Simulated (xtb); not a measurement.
xtb input (GFN2-xTB):

```bash
xtb mol.xyz --gfn 2 --ohess tight --chrg 0 --uhf 1
```
mol.xyz:
```
8

C     -1.88349352    -0.16874976     0.30835826
C     -0.67033028     0.14966603    -0.22972175
F     -0.65382060     0.80089685    -1.43523140
C      0.56459214    -0.13468996     0.27399492
F      1.68763129     0.20508344    -0.27742782
F      0.73221088    -0.77074396     1.40190783
H     -1.95007210    -0.68748365     1.26417389
H     -2.78104457     0.09082402    -0.17769082
```

Output:

```
           -------------------------------------------------
          |                Calculation Setup                |
           -------------------------------------------------

           -------------------------------------------------
          |                 G F N 2 - x T B                 |
           -------------------------------------------------

        Reference                      10.1021/acs.jctc.8b01176
      * Hamiltonian:
        H0-scaling (s, p, d)           1.850000    2.230000    2.230000
        zeta-weighting                 0.500000
      * Dispersion:
        s8                             2.700000
        a1                             0.520000
        a2                             5.000000
        s9                             5.000000
      * Repulsion:
        kExp                           1.500000    1.000000
        rExp                           1.000000
      * Coulomb:
        alpha                          2.000000
        third order                    shell-resolved
        anisotropic                    true
        a3                             3.000000
        a5                             4.000000
        cn-shift                       1.200000
        cn-exp                         4.000000
        max-rad                        5.000000

          ...................................................
          :                      SETUP                      :
          :.................................................:
          :  # basis functions                  26          :
          :  # atomic orbitals                  26          :
          :  # shells                           14          :
          :  # electrons                        35          :
          :  max. iterations                   250          :
          :  Hamiltonian                  GFN2-xTB          :
          :  restarted?                      false          :
          :  GBSA solvation                  false          :
          :  PC potential                    false          :
          :  electronic temp.          300.0000000     K    :
          :  accuracy                    1.0000000          :
          :  -> integral cutoff          0.2500000E+02      :
          :  -> integral neglect         0.1000000E-07      :
          :  -> SCF convergence          0.1000000E-05 Eh   :
          :  -> wf. convergence          0.1000000E-03 e    :
          :  Broyden damping             0.4000000          :
          :  net charge                          0          :
          :  unpaired electrons                  1          :
          ...................................................

 iter      E             dE          RMSdq      gap      omega  full diag
   1    -21.6443783 -0.216444E+02  0.477E+00    4.34       0.0  T
   2    -21.6637673 -0.193889E-01  0.384E+00    4.13       1.0  T
   3    -21.6951227 -0.313555E-01  0.191E+00    4.21       1.0  T
   4    -21.6998872 -0.476451E-02  0.506E-01    4.22       1.0  T
   5    -21.7005243 -0.637030E-03  0.119E-01    4.19       1.0  T
   6    -21.7005433 -0.190819E-04  0.414E-02    4.20       1.0  T
[...]
rotational constants/cm⁻¹ :        0.1808316E+00   0.1095699E+00   0.6822864E-01

 * 6 selected distances

     #   Z          #   Z                                           value/Å
     1   6 C        2   6 C                                       1.3643126
     2   6 C        4   6 C                                       1.3836896 (max)
     4   6 C        5   9 F                                       1.3209719
     4   6 C        6   9 F                                       1.3261146
     1   6 C        7   1 H                                       1.0717295 (min)
     1   6 C        8   1 H                                       1.0722294

 * 3 distinct bonds (by element types)

   Z      Z             #   av. dist./Å        max./Å        min./Å
   1 H    6 C           2     1.0719794     1.0722294     1.0717295
Molecule has the following symmetry elements: (sigma)
It seems to be the Cs point group
   6 C    6 C           2     1.3740011     1.3836896     1.3643126
   6 C    9 F           2     1.3235432     1.3261146     1.3209719

           -------------------------------------------------
          |               Frequency Printout                |
           -------------------------------------------------
 projected vibrational frequencies (cm⁻¹)
eigval :       -0.00    -0.00    -0.00     0.00     0.00     0.00
eigval :      131.89   179.86   271.05   338.79   455.14   482.89
eigval :      507.18   567.16   746.29   771.04   914.24  1127.12
eigval :     1240.06  1321.82  1465.38  1521.05  3151.26  3201.80
 reduced masses (amu)
   1: 14.72   2: 17.63   3: 16.24   4: 16.19   5: 16.13   6: 15.85   7: 16.34   8: 15.97
   9: 12.62  10: 14.91  11: 15.36  12: 10.93  13: 16.10  14:  2.97  15:  3.66  16: 15.23
  17:  8.22  18: 11.99  19: 13.83  20:  4.07  21: 10.15  22: 12.39  23:  1.47  24:  2.15
 IR intensities (km·mol⁻¹)
   1:  1.32   2:  0.06   3:  0.16   4:  0.06   5:  1.19   6:  0.09   7:  1.76   8:  3.43
   9: 11.24  10:  2.59  11:  4.71  12:  1.48  13:  7.04  14:  3.70  15: 56.48  16: 31.05
  17: 20.93  18:201.45  19:216.20  20: 18.00  21: 62.87  22:121.54  23:  7.27  24:  0.85
 Raman intensities (Ä⁴*amu⁻¹)
   1:  0.00   2:  0.00   3:  0.00   4:  0.00   5:  0.00   6:  0.00   7:  0.00   8:  0.00
   9:  0.00  10:  0.00  11:  0.00  12:  0.00  13:  0.00  14:  0.00  15:  0.00  16:  0.00
  17:  0.00  18:  0.00  19:  0.00  20:  0.00  21:  0.00  22:  0.00  23:  0.00  24:  0.00
 output can be read by thermo (or use thermo option).
 writing <g98.out> molden fake output.
 recommended (thermochemical) frequency scaling factor: 1.0
           -------------------------------------------------
          |             Thermodynamic Functions             |
           -------------------------------------------------

cs  symmetry found (for desy threshold:  0.10E+00) used in thermo

          ...................................................
          :                      SETUP                      :
          :.................................................:
          :  # frequencies                          18      :
          :  # imaginary freq.                       0      :
          :  linear?                             false      :
          :  only rotor calc.                    false      :
          :  symmetry                               cs      :
          :  rotational number                       1      :
          :  scaling factor                  1.0000000      :
          :  rotor cutoff                   50.0000000 cm⁻¹ :
          :  imag. cutoff                  -20.0000000 cm⁻¹ :
          :.................................................:

    mode    ω/cm⁻¹     T·S(HO)/kcal·mol⁻¹    T·S(FR)/kcal·mol⁻¹   T·S(vib)
   ------------------------------------------------------------------------
       1    131.89    -0.87008 ( 97.98%)    -0.76898 (  2.02%)    -0.86803
       2    179.86    -0.69465 ( 99.41%)    -0.67715 (  0.59%)    -0.69455
       3    271.05    -0.47390 ( 99.88%)    -0.55570 (  0.12%)    -0.47400
   ------------------------------------------------------------------------

   temp. (K)  partition function   enthalpy   heat capacity  entropy
                                   cal/mol     cal/K/mol   cal/K/mol   J/K/mol
 298.15  VIB   9.79                 2061.427     14.716     11.442
         ROT  0.144E+06              888.752      2.981     26.582
         INT  0.141E+07             2950.179     17.697     38.024
         TR   0.896E+27             1481.254      4.968     39.549
         TOT                        4431.4330    22.6647    77.5728   324.5645

       T/K    H(0)-H(T)+PV         H(T)/Eh          T*S/Eh         G(T)/Eh
   ------------------------------------------------------------------------
    298.15    0.706194E-02    0.489666E-01    0.368573E-01    0.121093E-01
   ------------------------------------------------------------------------

         :::::::::::::::::::::::::::::::::::::::::::::::::::::
         ::                  THERMODYNAMIC                  ::
Note: The following floating-point exceptions are signalling: IEEE_DENORMAL
normal termination of xtb
         :::::::::::::::::::::::::::::::::::::::::::::::::::::
         :: total free energy         -21.534038028179 Eh   ::
         ::.................................................::
         :: total energy              -21.546147308687 Eh   ::
         :: zero point energy           0.041904670021 Eh   ::
         :: G(RRHO) w/o ZPVE           -0.029795389513 Eh   ::
         :: G(RRHO) contrib.            0.012109280508 Eh   ::
         :::::::::::::::::::::::::::::::::::::::::::::::::::::

optimized geometry written to: xtbopt.xyz

           -------------------------------------------------
          | TOTAL ENERGY              -21.546147308687 Eh   |
          | TOTAL ENTHALPY            -21.497180700728 Eh   |
          | TOTAL FREE ENERGY         -21.534038028179 Eh   |
          | GRADIENT NORM               0.000202968386 Eh/α |
          | HOMO-LUMO GAP               4.121330357311 eV   |
           -------------------------------------------------

------------------------------------------------------------------------
------------------------------------------------------------------------
 total:
 SCF:
 ANC optimizer:
 analytical hessian:
```
